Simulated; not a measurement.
Isolated molecules relaxed with PBE0-D4/def2-TZVP; ΔE leaves out vibrations. CBS: MP2 limit from def2 TZ/QZ plus the TZ coupled-cluster correction, frozen cores. This one scheme is used for every species. Each species was taken in one conformer, which may not be the lowest.

Consider the formal exchange of groups at a C–C bond: `CCCCO` + BH₃ → `BCCO` + `CC`.

`CCCCO`:

```xyz
15

C    -0.519   -1.279    1.648
C    -0.775   -0.255    0.556
C     0.486    0.131   -0.200
C     0.227    1.144   -1.298
O     1.401    1.552   -1.968
H    -0.104   -2.202    1.233
H    -1.438   -1.538    2.179
H     0.195   -0.900    2.384
H    -1.517   -0.647   -0.150
H    -1.222    0.645    0.994
H     0.936   -0.769   -0.640
H     1.228    0.544    0.491
H    -0.201    2.056   -0.871
H    -0.512    0.744   -2.008
H     1.814    0.774   -2.349
```

BH₃:

```xyz
4

B     0.000    0.000    0.000
H    -0.616   -0.729    0.717
H     0.946    0.594    0.422
H    -0.330    0.135   -1.139
```

`BCCO`:

Z-matrix (Å, degrees):
```
C
C 1 1.515
B 1 1.550 2 117.8
H 1 1.099 2 111.5 3 -130.0
H 1 1.107 2 108.9 3 116.3
O 2 1.413 1 113.7 3 -169.3
H 2 1.092 1 109.9 3 -51.2
H 2 1.099 1 109.9 3 66.1
H 3 1.199 1 121.5 2 13.5
H 3 1.197 1 120.0 2 -169.4
H 6 0.961 2 108.3 1 -59.4
```

`CC`:

Cartesian coordinates in Å:
```
C -0.508 -0.557 -0.096
C 0.508 0.557 0.096
H -1.471 -0.299 0.351
H -0.682 -0.759 -1.155
H -0.170 -1.488 0.365
H 1.471 0.299 -0.351
H 0.682 0.759 1.155
H 0.170 1.488 -0.365
```

| species | MP2/def2-QZVPP energy (Eh) |
| --- | --- |
| `CCCCO` | -233.26859 |
| BH₃ | -26.52238 |
| `BCCO` | -180.15026 |
| `CC` | -79.65753 |

**Question.** Work out ΔE.

**Answer.** ΔE = (-180.15026) + (-79.65753) − (-233.26859) − (-26.52238) = -0.01682 Eh = -44.2 kJ/mol. CCSD(T)/CBS gives -45.0 kJ/mol.

**Question.** What do rigid-rotor, harmonic-oscillator terms from PBE0-D4/def2-TZVP frequencies (298.15 K, 1 bar) make of the CCSD(T)/CBS value? (Estimate.)

**Answer.** The calculation gave: ΔZPE = +2.9 kJ/mol, ΔH = -42.9 kJ/mol, ΔS = 14 J/(mol·K), ΔG = -47.2 kJ/mol.

Largest T1 diagnostic among the species: 0.010.

The D4 term adds +4.4 kJ/mol with B3LYP and +2.7 kJ/mol with PBE0; it sums over pairs of atoms, weighted by their polarisabilities, and B3LYP, whose exchange is more repulsive, gets the larger term. Leaving LDA and LC-ωPBE aside and taking each functional with its dispersion term where it has one, the values, not all of them listed here, spread over 9.6 kJ/mol, from PBE-D4 to ωB97X-V.

B3LYP here is the variant with VWN-RPA as its local correlation; programs differ in this.

Wall-clock times of runs on species here (4 to 15 atoms): PBE0-D4/def2-TZVP relaxation (4 runs), 2 to 23 s each on 2 to 4 threads; MP2/def2-QZVPP single point (2 runs), 15 to 39 s each on 2 to 4 threads; PBE0-D4/def2-TZVP vibrational analysis (4 runs), 3.5 s to 3.7 min each on 2 to 4 threads; CCSD(T)/def2-QZVPP single point (2 runs), 4.6 s to 4.8 min each on 2 threads. They ran on Arm Neoverse V1 or Intel Xeon 6975P-C (where recorded). Some hosts were shared, and the program was a development build.
